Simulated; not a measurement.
Reactions of `CB1O[SiH2]1`.

Gas-phase electronic energies from the program, PBE0-D4/def2-TZVP geometries. CCSD(T)/CBS adds triple-zeta CCSD(T) − MP2 to the extrapolated MP2 energy (def2 sets, frozen cores). This one scheme is used for every species, atoms too. DFT in def2-TZVPP. Open shells (•) are unrestricted, without spin–orbit coupling. Spin–orbit coupling would lower the free atoms: a little for B, C, O, Si. Bonds to Ge are less sure, by a few kJ/mol each and by 10 to 20 or more in all where they break to atoms, as the def2 sets lack core-valence functions. Scalar relativity is left out up to krypton. One conformer a species, not always the lowest.

```json
{"reaction": "`CB1O[SiH2]1` + NH₃ → `NB1O[SiH2]1` + CH₄", "PBE-D4 (kcal/mol)": "-23.5", "PBE0-D4 (kcal/mol)": "-23.8", "ωB97X-V (kcal/mol)": "-24.0", "ωB97M-V (kcal/mol)": "-24.0", "CCSD(T)/CBS(def2) (kcal/mol)": "-23.0"}
{"reaction": "`CB1O[SiH2]1` → B• + C• + 5 H• + O• + Si•", "PBE-D4 (kcal/mol)": "826.2", "PBE0-D4 (kcal/mol)": "812.7", "ωB97X-V (kcal/mol)": "814.9", "ωB97M-V (kcal/mol)": "815.7", "CCSD(T)/CBS(def2) (kcal/mol)": "810.4"}
{"reaction": "`CB1O[SiH2]1` → `B1OC[SiH2]1`", "PBE-D4 (kcal/mol)": "29.1", "PBE0-D4 (kcal/mol)": "28.8", "ωB97X-V (kcal/mol)": "27.6", "ωB97M-V (kcal/mol)": "29.5", "CCSD(T)/CBS(def2) (kcal/mol)": "29.1"}
{"reaction": "`CB1O[SiH2]1` → `[SiH3]C1BO1`", "PBE-D4 (kcal/mol)": "36.4", "PBE0-D4 (kcal/mol)": "36.9", "ωB97X-V (kcal/mol)": "34.7", "ωB97M-V (kcal/mol)": "35.9", "CCSD(T)/CBS(def2) (kcal/mol)": "36.3"}
{"reaction": "`CB1O[SiH2]1` + `N[SiH]([SiH3])Cl` → `CB1O[SiH]1N` + `[SiH3][SiH2]Cl`", "PBE-D4 (kcal/mol)": "-1.0", "PBE0-D4 (kcal/mol)": "-1.4", "ωB97X-V (kcal/mol)": "-1.9", "ωB97M-V (kcal/mol)": "-1.6", "CCSD(T)/CBS(def2) (kcal/mol)": "-1.7"}
{"reaction": "`CB1O[SiH2]1` + `[F][Ge]([F])([F])[Cl]` → `ClB1O[SiH2]1` + `[CH3][Ge]([F])([F])[F]`", "PBE-D4 (kcal/mol)": "-6.4", "PBE0-D4 (kcal/mol)": "-6.0", "ωB97X-V (kcal/mol)": "-6.0", "ωB97M-V (kcal/mol)": "-6.1", "CCSD(T)/CBS(def2) (kcal/mol)": "-7.3"}
{"reaction": "`CB1O[SiH2]1` → `O[SiH]1BC1`", "PBE-D4 (kcal/mol)": "35.2", "PBE0-D4 (kcal/mol)": "35.6", "ωB97X-V (kcal/mol)": "37.5", "ωB97M-V (kcal/mol)": "35.9", "CCSD(T)/CBS(def2) (kcal/mol)": "35.3"}
{"reaction": "`CB1O[SiH2]1` + GeH₄ → `[GeH3][B]1O[SiH2]1` + CH₄", "PBE-D4 (kcal/mol)": "0.8", "PBE0-D4 (kcal/mol)": "1.6", "ωB97X-V (kcal/mol)": "2.4", "ωB97M-V (kcal/mol)": "2.6", "CCSD(T)/CBS(def2) (kcal/mol)": "0.7"}
{"reaction": "`CB1O[SiH2]1` + `NBN` → `CNBN` + `B1O[SiH2]1`", "PBE-D4 (kcal/mol)": "23.0", "PBE0-D4 (kcal/mol)": "23.1", "ωB97X-V (kcal/mol)": "21.9", "ωB97M-V (kcal/mol)": "22.9", "CCSD(T)/CBS(def2) (kcal/mol)": "22.6"}
{"reaction": "`CB1O[SiH2]1` → `O=CB[SiH3]`", "PBE-D4 (kcal/mol)": "58.6", "PBE0-D4 (kcal/mol)": "61.9", "ωB97X-V (kcal/mol)": "60.5", "ωB97M-V (kcal/mol)": "62.9", "CCSD(T)/CBS(def2) (kcal/mol)": "62.1"}
```

Largest T1 diagnostic: 0.021, for `O=CB[SiH3]`.

Wall-clock times of runs on species here (4 to 11 atoms): PBE-D4/def2-TZVPP single point (19 runs), 0.3 to 4.1 s each; PBE0-D4/def2-TZVPP single point (19 runs), 0.25 to 5.5 s each; wB97X-V/def2-TZVPP single point (19 runs), 0.75 to 14 s each; wB97M-V/def2-TZVPP single point (19 runs), 0.9 to 20 s each; CCSD(T)/def2-TZVPP single point (19 runs), 0.55 s to 2.7 min each; PBE0-D4/def2-TZVP vibrational analysis (17 runs), 1.7 s to 3.4 min each. They ran on 2 to 4 threads of various AMD EPYC and Arm Neoverse processors (where recorded). Some hosts were shared with other jobs. The program was a development build.
